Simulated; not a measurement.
Reactions of CH$_{6}$N$_{2}$OSi (`NC(=O)N[SiH3]`).

Isolated molecules relaxed with PBE0-D4/def2-TZVP; ΔE leaves out vibrations. CCSD(T)/CBS adds triple-zeta CCSD(T) − MP2 to the extrapolated MP2 energy (def2 sets, frozen cores). This one scheme is used for every species. Functionals use def2-TZVPP. B3LYP here is the variant with VWN-RPA as its local correlation; programs differ in this. def2 core potentials past Kr. For Ge, Sb, Se, Sn outer-core shells are correlated without core-valence functions, which leaves a few kJ/mol of doubt a bond. Scalar relativity is left out up to krypton. Each species was taken in one conformer, which may not be the lowest.

| reaction | ωB97M-V (kcal/mol) | PBE-D4 (kcal/mol) | r2SCAN-D4 (kcal/mol) | B3LYP-D4 (kcal/mol) | CCSD(T)/CBS(def2) (kcal/mol) |
| --- | --- | --- | --- | --- | --- |
| `NC(=O)N[SiH3]` + H₂S → `NC(=O)S` + `N[SiH3]` | 10.8 | 8.1 | 9.3 | 9.7 | 10.3 |
| `NC(=O)N[SiH3]` + `[OH][GeH]([F])[F]` → `[F][GeH]([F])[O][SiH3]` + `NC(N)=O` | -10.2 | -8.7 | -10.3 | -10.9 | -10.5 |
| `NC(=O)N[SiH3]` + `[SbH3]` → `[SiH3][SbH2]` + `NC(N)=O` | 5.0 | 1.0 | 3.5 | 4.2 | 4.0 |
| `NC(=O)N[SiH3]` + `OCO[SiH3]` → `OC([SiH3])O[SiH3]` + `NC(N)=O` | 16.9 | 14.5 | 16.7 | 16.7 | 17.8 |
| `NC(=O)N[SiH3]` + `C[SiH3]` → `C[SiH2]C(N)=O` + `N[SiH3]` | 7.3 | 5.8 | 7.4 | 6.7 | 6.4 |
| `NC(=O)N[SiH3]` + `[OH][Sn][OH]` → `[OH][Sn][O][SiH3]` + `NC(N)=O` | -12.6 | -11.4 | -12.4 | -13.5 | -12.5 |
| `NC(=O)N[SiH3]` + HCl → `[SiH3]Cl` + `NC(N)=O` | -9.8 | -10.4 | -10.4 | -9.6 | -9.2 |
| `NC(=O)N[SiH3]` + `O[SiH](F)[SeH]` → `F[SiH]([SeH])O[SiH3]` + `NC(N)=O` | -10.9 | -9.6 | -11.0 | -12.0 | -11.3 |

Largest T1 diagnostic: 0.018, for `[OH][Sn][OH]`.

Wall-clock times of runs on species here (2 to 13 atoms): PBE-D4/def2-TZVPP single point (19 runs), 0.2 to 3.4 s each; r2SCAN-D4/def2-TZVPP single point (19 runs), 0.45 to 7 s each; wB97M-V/def2-TZVPP single point (19 runs), 0.7 to 66 s each; PBE0-D4/def2-TZVP vibrational analysis (16 runs), 1.5 s to 2.7 min each. They ran on 2 to 4 threads of various AMD EPYC, Arm Neoverse and Intel Xeon processors (where recorded). Some hosts were shared, and the program was a development build.
